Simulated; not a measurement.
Au(NCMe)H (C₂H₄AuN). Total charge 0; singlet. Geometry relaxed at B3LYP-D4/def2-SVP.

```xyz
8

Au   -1.635   -0.130    2.494
N    -0.478   -0.039    0.717
C     0.157    0.012   -0.247
C     0.956    0.076   -1.460
H     1.897   -0.477   -1.319
H     1.191    1.124   -1.700
H     0.402   -0.368   -2.300
H    -2.491   -0.197    3.815
```

In the def2 sets Au takes a core potential; there is no spin–orbit coupling.

**Question.** Estimate the harmonic wavenumbers at RKS B3LYP-D4/def2-SVP (unscaled). Is this a minimum?

**Answer.** 88, 88, 227, 383, 383, 623, 623, 964, 1038, 1038, 1386, 1436, 1436, 2211, 2414, 3048, 3144, 3144 cm⁻¹. Yes, no mode is imaginary beyond noise. Zero-point energy 141.6 kJ/mol. Run time 47 s (4 threads of Arm Neoverse V1 on a shared host).
